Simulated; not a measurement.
A set of 12 reactions (isomerisation), with CCSD(T)/CBS values in kJ/mol:

```json
{"reaction": "`[SiH3][O][GaH][SiH3]` → `[SiH3]O[SiH2][GaH2]`", "ΔE": "-4.0"}
{"reaction": "`C[Si](F)([SiH3])Cl` → `F[SiH2]C[SiH2]Cl`", "ΔE": "2.4"}
{"reaction": "`C=CO[SiH2]Br` → `Br[SiH]1CCO1`", "ΔE": "-32.9"}
{"reaction": "`C[Si](F)([SiH3])Cl` → `C[SiH2][SiH](F)Cl`", "ΔE": "14.4"}
{"reaction": "`[SiH3]N=C=CS` → `C[SiH2]SC#N`", "ΔE": "-143.4"}
{"reaction": "`N[SiH](O)N[SiH3]` → `N[Si](N)(O)[SiH3]`", "ΔE": "62.7"}
{"reaction": "`CC[SiH2]CO` → `CC(C)[SiH2]O`", "ΔE": "-165.2"}
{"reaction": "`N[SiH2][GeH2][Cl]` → `Cl[SiH2][NH][GeH3]`", "ΔE": "-37.8"}
{"reaction": "`CCC(C)(O)CC` → `CC(C)CC(C)O`", "ΔE": "6.3"}
{"reaction": "`C/C=C/[SiH2]N` → `C=NC[SiH2]C`", "ΔE": "101.6"}
{"reaction": "`CC1CBC1` → `B/C=C/CC`", "ΔE": "-7.4"}
{"reaction": "`C/C=C/[SiH2]N` → `C/C(N)=C\\[SiH3]`", "ΔE": "85.4"}
```

Isolated molecules relaxed with PBE0-D4/def2-TZVP; ΔE leaves out vibrations. CCSD(T)/CBS adds triple-zeta CCSD(T) − MP2 to the extrapolated MP2 energy (def2 sets, frozen cores). Double bonds are as drawn, so ΔE can hold a change between cis and trans. DFT in def2-TZVPP. B3LYP here is the variant with VWN-RPA as its local correlation; programs differ in this. For Br, Ga, Ge outer-core shells are correlated without core-valence functions, which leaves a few kJ/mol of doubt a bond. Scalar relativity is left out up to krypton. Each species was taken in one conformer, which may not be the lowest.

Q: Give the mean, mean absolute and largest difference (level minus CCSD(T)/CBS, kJ/mol) for: PBE-D4, B3LYP-D4, ωB97M-V, PBE, r2SCAN, PBE0, HF/def2-TZVPP, MP2/def2-TZVPP, SCS-MP2/def2-TZVPP, CCSD/def2-TZVPP, MP2/def2-QZVPP, HF/CBS(def2), MP2/CBS(def2), CCSD/CBS(def2). (An estimate is asked.)

A: the program gave:
```csv
level,mean,mean absolute,largest
PBE-D4,1.3,12.7,-22.3
B3LYP-D4,2.2,8.4,22.6
ωB97M-V,0.8,4.0,9.0
PBE,1.7,12.8,-22.2
r2SCAN,1.3,6.4,17.1
PBE0,1.4,10.1,18.3
HF/def2-TZVPP,2.4,12.0,-29.2
MP2/def2-TZVPP,-2.1,5.2,-10.1
SCS-MP2/def2-TZVPP,-1.6,4.5,10.7
CCSD/def2-TZVPP,-0.1,1.7,3.9
MP2/def2-QZVPP,-1.7,5.1,-9.0
HF/CBS(def2),2.5,12.9,-29.6
MP2/CBS(def2),-1.4,5.2,-9.4
CCSD/CBS(def2),0.5,1.3,2.8
```

The largest T1 diagnostic in the set is 0.014, for `[SiH3][O][GaH][SiH3]` (customary mark 0.02).

CCSD(T)/CBS is a level of theory with its own doubt, and the functionals carry their triple-zeta basis error, so these figures describe this set and don't rank the functionals.

Wall times of runs on species here (10 to 21 atoms): PBE-D4/def2-TZVPP single point (22 runs), 1.1 to 10 s each on 2 to 4 threads, plus one NVIDIA H100 GPU for 3 of the runs; B97M-V/def2-TZVPP single point (17 runs), 3.9 to 13 s each on 2 to 4 threads, plus one NVIDIA H100 GPU for 2 of the runs; MP2/def2-QZVPP single point (22 runs), 3.1 to 36 s each on 2 to 4 threads, plus one NVIDIA H100 GPU for 3 of the runs; PBE0-D4/def2-TZVP vibrational analysis (15 runs), 86 s to 4.8 min each on 4 threads. They ran on various AMD EPYC, Arm Neoverse and Intel Xeon processors (where recorded). Some hosts and some GPUs were shared with other jobs. The program was a development build.
